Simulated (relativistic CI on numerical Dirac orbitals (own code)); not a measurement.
## Calculated levels, Cm LXXII

Computed by Dirac-Coulomb-Breit CI, KLI orbitals optimised for each configuration, QED by a radiative potential, unscaled Slater integrals (own radial code, finite nucleus).

CI space (outside the closed core [Ne]): 3s2 3p6 3d7, 3s2 3p5 3d8, 3s2 3p4 3d9, 3s 3p6 3d8, 3p6 3d9, 3s 3p5 3d9, 3s2 3p6 3d6 4s, 3s2 3p6 3d6 4p, 3s2 3p4 3d8 4s, 3s2 3p6 3d6 4d, 3s2 3p5 3d7 4s, 3s2 3p4 3d8 4p, 3s2 3p6 3d6 4f, 3s2 3p5 3d7 4p, 3s2 3p6 3d5 4s2, 3s 3p6 3d7 4s. Levels of other configurations are missing.

The lowest level is 3s2 3p6 3d7 4F_9/2, with 52 % of that term; Hund's rules for 3s2 3p6 3d7 give 4F with J = 9/2, in agreement.

```
No.  Configuration  Term     J   E (eV)    %  Landé g  Lifetime (s)
  1    3s2 3p6 3d7    4F   9/2    0.000   52    1.192              
  2    3s2 3p6 3d7    2P   3/2   19.050   49    1.190              
  3    3s2 3p6 3d7    2D   5/2   30.536   53    1.192      3.25e-02
  4    3s2 3p6 3d7    4F   7/2  233.513   81    1.153      5.95e-09
  5    3s2 3p6 3d7    4F   9/2  241.317   41    1.105      1.12e-08
  6    3s2 3p6 3d7    4P   3/2  248.343   38    1.037      6.30e-09
  7    3s2 3p6 3d7    4P   5/2  251.815   53    1.353      1.13e-08
  8    3s2 3p6 3d7    2H  11/2  252.569  100    1.070      1.33e-07
  9    3s2 3p6 3d7    2P   1/2  252.586   52    1.612      9.17e-09
 10    3s2 3p6 3d7    2F   7/2  264.812   63    1.038      5.46e-08
 11    3s2 3p6 3d7    2F   5/2  269.940   57    1.019      2.34e-08
 12    3s2 3p6 3d7    2D   3/2  297.445   89    0.808      2.03e-08
 13    3s2 3p6 3d7    4F   5/2  476.146   70    1.067      3.44e-09
 14    3s2 3p6 3d7    4P   3/2  482.974   37    1.123      4.06e-09
 15    3s2 3p6 3d7    2H   9/2  487.341   55    0.993      6.60e-09
 16    3s2 3p6 3d7    4P   1/2  490.570   52    1.686      5.40e-09
 17    3s2 3p6 3d7    2G   7/2  490.969   48    1.015      6.58e-09
 18    3s2 3p6 3d7    2D   5/2  527.877   63    1.152      5.75e-09
 19    3p5 3d8(3F)   4G°  11/2  721.736   86    1.226      3.27e-12
 20    3s2 3p6 3d7    2D   3/2  728.194   49    0.801      2.74e-09
 21    3p5 3d8(1D)   2D°   5/2  738.714   55    1.190      8.23e-13
 22    3p5 3d8(1D)   2F°   7/2  740.674   53    1.219      1.50e-12
 23    3p5 3d8(3F)   4F°   9/2  748.091   56    1.205      3.13e-13
 24    3p5 3d8(1D)   2P°   1/2  766.338   56    1.131      2.51e-13
 25    3p5 3d8(3F)   2F°   7/2  785.609   43    1.220      1.44e-13
 26    3p5 3d8(1S)   2P°   3/2  787.702   60    1.257      5.76e-13
 27    3p5 3d8(3F)   2D°   5/2  789.465   57    1.160      2.66e-13
 28    3p5 3d8(1S)   2P°   3/2  802.796   45    1.258      1.56e-13
 29    3p5 3d8(3F)   4G°   9/2  965.714   64    1.147      8.34e-13
 30    3p5 3d8(3F)   4F°   7/2  973.633   33    1.209      6.05e-13
```

Energies count from the lowest computed level; ° marks odd parity; lifetimes are radiative, by E1, M1, E2, M2 decay to levels of this space only; some are left blank where a channel outside the calculation adds to the decay or the decay crosses a small, uncertain gap. Percentages are summed over parent terms; the parents shown are those of the largest component, closed shells are left out there.

The mean weight of the leading LS term, summed over parents, in these 30 levels is 57 %, and that of the leading jj configuration (from the same eigenvectors) 100 %, so jj coupling describes them better and the LS labels are nominal.

At this charge energies of transitions that change n are usually good to better than 1 %, and those within a shell (Δn = 0) to a few per cent.

LS names give the leading component of a level, which can be under half, so a name can repeat, a term be missing and a line seem to break the LS rules.

Timing: the run behind this needed 1.6 s of wall time on one thread (processor not recorded).
